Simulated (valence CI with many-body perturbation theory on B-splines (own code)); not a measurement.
# Fr XXXIX: M1 decay

Level of theory: configuration interaction combined with many-body perturbation theory (CI+MBPT): three valence electrons over a frozen Dirac-Fock core [Kr] 4d10, radial functions for each j: 8 s, 8 p, 9 d, 9 f, 6 g, 3 h, 2 i, with the one-electron correlation potential Σ1 (screened to all orders), the two-electron term Σ2, the three-electron term Σ3, Breit, model QED; selected single and double excitations, second order for the rest (own B-spline code, finite nucleus).

The last digits are not significant, and no measured levels were compared; by estimate large intervals hold to a few tenths of a per cent, small ones and those within an open d or f shell to about a per cent. Core correlation moves these levels by up to 7400 cm⁻¹, and in measured spectra 5 to 20 % of such shifts remained as error; rates that hang on mixing are uncertain with them. The list stops below the first excitations out of the core. Only levels of the ground parity were solved; by the run's estimate the other parity begins above the list, which can be wrong where configurations are misplaced.

Lines 1 to 50 of 120 in falling wavelength, among levels below 1777300 cm⁻¹, chosen from the decays that carry over 1 % of a level's rate. Wavelengths and rates use the calculated energies. S is in atomic units (e²a₀⁴ for E2 and M2, e²a₀⁶ for E3), for M1 in squared Bohr magnetons. Weak lines are less certain than strong ones. Lines between different terms over intervals too small for the method are left out, as are lines whose strength nearly cancels. Where a level lies close to another of its J and parity, the split of strength between their lines is uncertain.

Levels are named by their leading jj configuration (3d3/2^4 stands for four electrons in 3d with j = 3/2), which in mixed levels can hold well under half, so a name can repeat and another be missing. Letters in brackets count levels of one name in rising energy.

```csv
λ vac (nm),Upper,Lower,Type,A (s⁻¹),S (a.u.)
497.6,(4f5/2^2 4f7/2) J=7/2 [a],(4f5/2^2 4f7/2) J=9/2 [a],M1,1.07e+02,3.89e+00
388.6,(4f5/2^2 4f7/2) J=15/2,(4f5/2^2 4f7/2) J=13/2,M1,2.47e+02,8.60e+00
375.2,(4f5/2 4f7/2^2) J=15/2,(4f5/2 4f7/2^2) J=13/2 [a],M1,1.33e+02,4.17e+00
364.7,(4f5/2^2 4f7/2) J=9/2 [b],(4f5/2^2 4f7/2) J=7/2 [b],M1,3.65e+02,6.56e+00
363.4,(4f5/2 4f7/2^2) J=1/2,(4f5/2 4f7/2^2) J=3/2 [a],M1,1.83e+02,6.52e-01
339.2,(4f5/2^2 4f7/2) J=9/2 [a],(4f5/2^2 4f7/2) J=11/2 [a],M1,1.84e+02,2.66e+00
331.4,(4f5/2^3) J=5/2,(4f5/2^3) J=3/2,M1,7.21e+01,5.84e-01
280.3,(4f5/2^2 4f7/2) J=5/2 [a],(4f5/2^3) J=5/2,M1,2.63e+02,1.29e+00
268.5,(4f5/2^2 4f7/2) J=3/2 [a],(4f5/2^3) J=5/2,M1,1.47e+02,4.21e-01
251.5,(4f5/2^2 4f7/2) J=13/2,(4f5/2^2 4f7/2) J=11/2 [a],M1,1.65e+03,1.37e+01
248.2,(4f5/2^2 4f7/2) J=1/2,(4f5/2^2 4f7/2) J=3/2 [a],M1,3.87e+02,4.38e-01
246.6,(4f5/2 4f7/2^2) J=11/2 [b],(4f5/2 4f7/2^2) J=9/2 [a],M1,6.68e+02,4.45e+00
243.1,(4f5/2 4f7/2^2) J=13/2 [b],(4f5/2 4f7/2^2) J=11/2 [a],M1,1.22e+02,9.09e-01
242.1,(4f5/2^2 4f7/2) J=3/2 [b],(4f5/2^2 4f7/2) J=3/2 [a],M1,7.65e+02,1.61e+00
239.1,(4f5/2 4f7/2^2) J=11/2 [a],(4f5/2^2 4f7/2) J=11/2 [b],M1,1.78e+02,1.08e+00
233.2,(4f5/2^2 4f7/2) J=3/2 [b],(4f5/2^2 4f7/2) J=5/2 [a],M1,1.90e+02,3.57e-01
225.2,(4f5/2^2 4f7/2) J=5/2 [b],(4f5/2^2 4f7/2) J=5/2 [a],M1,2.10e+02,5.33e-01
216.9,(4f5/2 4f7/2^2) J=3/2 [a],(4f5/2^2 4f7/2) J=5/2 [b],M1,6.87e+02,1.04e+00
210.7,(4f5/2^2 4f7/2) J=9/2 [b],(4f5/2^2 4f7/2) J=7/2 [a],M1,8.83e+01,3.06e-01
203.7,(4f5/2^2 4f7/2) J=11/2 [b],(4f5/2^2 4f7/2) J=13/2,M1,2.18e+02,8.18e-01
191.8,(4f5/2 4f7/2^2) J=9/2 [a],(4f5/2^2 4f7/2) J=7/2 [b],M1,7.73e+02,2.02e+00
191.2,(4f5/2 4f7/2^2) J=17/2,(4f5/2 4f7/2^2) J=15/2,M1,9.27e+02,4.32e+00
176.1,(4f5/2 4f7/2^2) J=7/2 [a],(4f5/2^2 4f7/2) J=7/2 [b],M1,4.31e+02,6.98e-01
170.7,(4f5/2^2 4f7/2) J=7/2 [b],(4f5/2^3) J=5/2,M1,6.06e+03,8.93e+00
168.6,(4f5/2 4f7/2^2) J=13/2 [a],(4f5/2^2 4f7/2) J=13/2,M1,1.68e+03,4.17e+00
168.4,(4f5/2^2 4f7/2) J=11/2 [b],(4f5/2^2 4f7/2) J=9/2 [a],M1,7.41e+02,1.57e+00
166.0,(4f5/2 4f7/2^2) J=15/2,(4f5/2^2 4f7/2) J=15/2,M1,3.54e+03,9.61e+00
163.9,(4f5/2 4f7/2^2) J=9/2 [b],(4f5/2^2 4f7/2) J=9/2 [b],M1,2.91e+03,4.75e+00
163.4,(4f5/2 4f7/2^2) J=5/2 [a],(4f5/2^2 4f7/2) J=3/2 [b],M1,1.03e+03,1.00e+00
155.3,(4f5/2^2 4f7/2) J=7/2 [c],(4f5/2 4f7/2^2) J=7/2 [b],M1,7.72e+02,8.59e-01
153.2,(4f5/2 4f7/2^2) J=11/2 [b],(4f5/2^2 4f7/2) J=9/2 [b],M1,1.10e+03,1.77e+00
153.0,(4f5/2 4f7/2^2) J=7/2 [b],(4f5/2^2 4f7/2) J=9/2 [b],M1,3.02e+02,3.21e-01
151.9,(4f5/2^2 4f7/2) J=5/2 [a],(4f5/2^3) J=3/2,M1,5.11e+03,3.99e+00
148.3,(4f5/2^2 4f7/2) J=3/2 [a],(4f5/2^3) J=3/2,M1,4.78e+03,2.32e+00
148.0,(4f5/2^2 4f7/2) J=9/2 [b],(4f5/2^2 4f7/2) J=9/2 [a],M1,1.58e+03,1.90e+00
145.5,(4f5/2^2 4f7/2) J=7/2 [c],(4f5/2 4f7/2^2) J=9/2 [b],M1,6.43e+02,5.87e-01
142.5,(4f5/2^2 4f7/2) J=11/2 [a],(4f5/2^3) J=9/2,M1,1.12e+04,1.45e+01
142.1,(4f5/2 4f7/2^2) J=7/2 [c],(4f5/2 4f7/2^2) J=7/2 [b],M1,1.94e+03,1.65e+00
140.3,(4f5/2 4f7/2^2) J=7/2 [b],(4f5/2^2 4f7/2) J=5/2 [b],M1,4.07e+03,3.33e+00
138.5,(4f5/2 4f7/2^2) J=9/2 [a],(4f5/2^2 4f7/2) J=7/2 [a],M1,3.57e+03,3.52e+00
137.5,(4f5/2 4f7/2^2) J=13/2 [b],(4f5/2 4f7/2^2) J=13/2 [a],M1,6.21e+02,8.38e-01
136.1,(4f5/2 4f7/2^2) J=11/2 [b],(4f5/2^2 4f7/2) J=11/2 [b],M1,5.14e+03,5.76e+00
133.1,(4f5/2 4f7/2^2) J=1/2,(4f5/2^2 4f7/2) J=3/2 [b],M1,6.70e+03,1.17e+00
131.8,(4f7/2^3) J=9/2,(4f5/2 4f7/2^2) J=11/2 [a],M1,1.11e+03,9.42e-01
131.3,(4f5/2 4f7/2^2) J=1/2,(4f5/2^2 4f7/2) J=1/2,M1,9.77e+02,1.64e-01
130.1,(4f5/2 4f7/2^2) J=7/2 [a],(4f5/2^2 4f7/2) J=7/2 [a],M1,3.56e+03,2.32e+00
129.7,(4f7/2^3) J=15/2,(4f5/2 4f7/2^2) J=15/2,M1,5.78e+03,7.47e+00
127.3,(4f5/2^2 4f7/2) J=3/2 [b],(4f5/2^3) J=5/2,M1,2.36e+03,7.21e-01
125.4,(4f5/2 4f7/2^2) J=7/2 [a],(4f5/2^2 4f7/2) J=5/2 [a],M1,1.02e+04,5.97e+00
124.9,(4f5/2^2 4f7/2) J=5/2 [b],(4f5/2^3) J=5/2,M1,3.68e+03,1.59e+00
```

The calculation behind this took 1.8 min of wall time on one thread of Arm Neoverse V1. The host was shared with other jobs, which can slow a run.
